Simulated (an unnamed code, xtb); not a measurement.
**Relative energy of two structures of CH4NNaO**

Structure I: a singlet given by its coordinates. Structure II: a singlet given by its coordinates. Both are isolated molecules in the gas phase, relaxed with B3LYP/6-31G*.

I (Å):

```xyz
8

C     0.2340   -1.2238    1.2013
N    -0.1598   -2.2487    2.1902
Na   -0.9178   -1.5911   -1.8748
O    -0.2568   -1.4018   -0.0607
H    -1.1822   -2.2812    2.1891
H     0.1224   -3.1533    1.8049
H    -0.0901   -0.2594    1.6455
H     1.3439   -1.2181    1.2230
```

Close contacts (Å): C1–N2 1.48, C1–O4 1.37, Na3–O4 1.94, C1–H7 1.11, C1–H8 1.11, N2–H5 1.02, N2–H6 1.02.

II (Å):

```yaml
atoms:
  - { symbol: C, position_ang: [-1.8090, -1.6069, 0.8407] }
  - { symbol: N, position_ang: [-0.5191, -1.7696, 1.1456] }
  - { symbol: Na, position_ang: [-0.8423, -2.1519, -1.9581] }
  - { symbol: O, position_ang: [-2.2917, -1.6894, -0.3014] }
  - { symbol: H, position_ang: [-0.2081, -1.6855, 2.1037] }
  - { symbol: H, position_ang: [0.1716, -1.9859, 0.3840] }
  - { symbol: H, position_ang: [-2.4626, -1.3827, 1.7019] }
  - { symbol: H, position_ang: [0.9267, -2.3138, -1.1022] }
```

Close contacts (Å): C1–N2 1.34, C1–O4 1.24, Na3–O4 2.25, C1–H7 1.10, N2–H5 1.01, N2–H6 1.05, Na3–H8 1.97.

Estimate E(II) − E(I) at the level CCSD(T)/def2-TZVP.

Calculated at CCSD(T)/def2-TZVP: E(II) − E(I) = +7.9 kcal/mol, so structure I lies lower.

Level by level:

| level | geometry | E(II) − E(I) (kcal/mol) | departure from the last row (kcal/mol) | job, with rough time for the two |
| --- | --- | --- | --- | --- |
| B3LYP/6-31G* | B3LYP/6-31G* | −1.3 | −9.2 | optimisation, 54 s |
| HF/def2-TZVP | B3LYP/6-31G* | +2.3 | −5.6 | part of the CCSD(T) run |
| MP2/def2-TZVP | B3LYP/6-31G* | +9.7 | +1.8 | part of the CCSD(T) run |
| CCSD(T)/def2-TZVP | B3LYP/6-31G* | +7.9 |  | single point, 2.2 min |

B3LYP/6-31G* puts the two in the other order. The largest departure from CCSD(T)/def2-TZVP is that of B3LYP/6-31G*, 9.2 kcal/mol. Levels run at GFN2-xTB geometries aren't shown.

With harmonic frequencies from B3LYP/6-31G* (ideal gas, rigid rotor, one conformer each, 298.15 K, 1 atm): on the last row, ΔE + ΔZPE = +3.5, ΔH = +3.6, ΔG = +3.9 kcal/mol.

The correlated steps freeze 4 core orbitals; the last core shell of Na is correlated, in a basis made for valence electrons. Codes used: unnamed code; the last row on 1 thread of Arm Neoverse V1 on a shared host.

Time and hardware: 12 timed runs behind this (inputs of 8 atoms), on one thread of Arm Neoverse V1. The machines were shared, so the times are rough. The unnamed code was a development build.
